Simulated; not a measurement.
Bh III, configuration [Rn] 5f14 6d4 7s1.

Method: scalar-relativistic Kohn-Sham, MS2 meta-GGA, spin-unpolarised, spherical densities, finite nucleus; meta-GGA in the generalised Kohn-Sham scheme; Fermi nuclear charge, rms radius 5.97 fm (estimated from 0.836 A^(1/3) + 0.57 fm); computed with a radial shooting solver on a logarithmic mesh with Libxc functionals.

Energy parts (eV):
part                       energy
total                 -1128684.32
kinetic                1439702.99
electron-nucleus      -2957699.64
Hartree                 406233.64
exchange-correlation    -16921.30

Orbitals (lengths in bohr, moments of r in powers of bohr):
orbital  occ.  eigenvalue (eV)       <r^4>
1s          2        -169971.6   8.304e-08
2s          2        -33869.72  0.00001042
2p          6        -26243.88  0.00001160
3s          2        -8972.987   0.0003682
3p          6        -6921.241   0.0005118
3d         10        -5550.330   0.0004080
4s          2        -2507.421    0.006951
4p          6        -1841.703     0.01073
4d         10        -1318.055     0.01310
4f         14        -814.2655     0.01240
5s          2        -627.9147      0.1058
5p          6        -410.8967      0.1867
5d         10        -225.1384      0.3364
5f         14         -55.0191       1.187
6s          2        -115.9292       2.171
6p          6         -62.3359       5.710
6d          4         -21.6537       32.44
7s          1         -22.7889       78.31

The highest occupied level is 6d at -21.654 eV. For comparison, the ionisation energy in NIST's Atomic Spectra Database is 26.7 eV (semi-empirical). In exact Kohn-Sham theory the highest level is minus the ionisation energy, but local and semilocal functionals leave it too shallow, through self-interaction and a potential that decays too fast; potentials with the right tail come closer.

Beside tabulated values, note that spin-unpolarised runs miss the spin-polarisation part of the exchange energy of open shells, and scalar-relativistic runs lack spin-orbit coupling.

Timing: the run behind this needed 0.15 s on one thread (processor not recorded).
